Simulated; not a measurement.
The same path of CH5BrFNSi (10 atoms, charge 0, multiplicity 1) was run twice with different band settings. Lost on the way: Si3–H10. Made: N2–H10.

These are results of RKS PBE0-D4/def2-SVP, not measurements.

Relaxed end points:

```xyz
10
Properties=species:S:1:pos:R:3
C -1.146 0.159 -0.823
N -0.067 -0.609 -0.243
Si 1.100 -0.090 0.873
F 0.517 0.153 2.368
Br 1.897 1.890 0.271
H -1.213 -0.001 -1.912
H -2.128 -0.079 -0.379
H -0.963 1.232 -0.668
H -0.086 -1.601 -0.454
H 2.172 -1.105 0.970
```

```xyz
10
Properties=species:S:1:pos:R:3
C -0.988 -0.046 -0.441
N 0.229 -0.768 -0.042
Si 1.522 0.231 1.246
F 0.241 1.095 1.848
Br 2.134 1.626 -0.541
H -0.685 0.883 -0.943
H -1.613 -0.647 -1.117
H -1.552 0.222 0.460
H 0.802 -0.986 -0.862
H -0.007 -1.661 0.395
```

Common settings: movable images 7; climbing image yes; optimiser quadratic models (default); start path through a guess of the saddle point; force threshold 0.05 eV/Å; iteration limit 60; end points relaxed.

| run | spring |
| --- | --- |
| 1 | 5.0 eV/Å² |
| 2 | 50.0 eV/Å² |

What does each run give, and how far can it be trusted?

Run 1: converged after 17 iterations, highest image 2.854 eV above the first end. Neighbouring images differ by up to 2.1 eV, so the band resolves the path poorly. A vibrational analysis at the climbing image gives one clearly imaginary mode, 1454i cm⁻¹: a first-order saddle point.
Run 2: converged after 14 iterations, highest image 2.854 eV above the first end. Neighbouring images differ by up to 2.1 eV, so the band resolves the path poorly. Another band between the same ends (7 images) ends at a top of the same energy, where a vibrational analysis finds 1 clearly imaginary mode.
The orbitals stay closed-shell, which can raise the energy where a bond breaks towards radicals; this wasn't checked here.

Wall times: PBE0-D4/def2-SVP relaxation (2 runs, 10 atoms), 16 to 43 s each; PBE0-D4/def2-SVP vibrational analysis, 54 s; PBE0-D4/def2-SVP path search (2 runs, 10 atoms), 2 to 2.4 min each. They ran on 2 threads of AMD EPYC 9R45 (Zen 5). Launch command: `dft run input.yaml --threads 2 --pin off --max-ram 3072MiB --backend cpu --events-out ev --progress --plain --runs-dir out`. Each time covers all that its run computed. The hosts were shared with other jobs. The program was a development build.
